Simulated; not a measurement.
Reaction (redistribution): `[CH3][Al-]1([OH])[O]C=CC=[O+]1` + `COB(O)Cl` → `C[O][Al]([CH3])[OH]` + `O[B-]1(Cl)OC=CC=[O+]1`

Calculated with an electronic-structure code (gas phase, PBE0-D4/def2-TZVP geometries, no zero-point term in ΔE). CCSD(T)/CBS adds triple-zeta CCSD(T) − MP2 to the extrapolated MP2 energy (def2 sets, frozen cores). This one scheme is used for every species. DFT in def2-TZVPP. One conformer a species, not always the lowest.

| species | PBE energy (Eh) |
| --- | --- |
| `[CH3][Al-]1([OH])[O]C=CC=[O+]1` | -624.47859 |
| `COB(O)Cl` | -675.81469 |
| `C[O][Al]([CH3])[OH]` | -473.10775 |
| `O[B-]1(Cl)OC=CC=[O+]1` | -827.13954 |

Task: Work out ΔE.

Result: ΔE = (-473.10775) + (-827.13954) − (-624.47859) − (-675.81469) = 0.04599 Eh = +120.7 kJ/mol. CCSD(T)/CBS gives +126.5 kJ/mol.

Largest T1 diagnostic among the species: 0.017.

In def2-TZVPP, CCSD(T) changes the Hartree–Fock value by −22.9 kJ/mol (the triples alone add −3.3 kJ/mol) and MP2 changes it by −26.4 kJ/mol. From PBE to PBE0 (25 % exact exchange), in def2-TZVPP and without D4, ΔE moves by +3.8 kJ/mol.

Wall-clock times of runs on species here: PBE0-D4/def2-TZVP vibrational analysis (3 runs), 2.2 to 3.4 min each. They ran on 2 to 8 threads of various AMD EPYC and Arm Neoverse processors, plus one NVIDIA H100 GPU for one of the runs. Shared hosts and GPUs; development build.
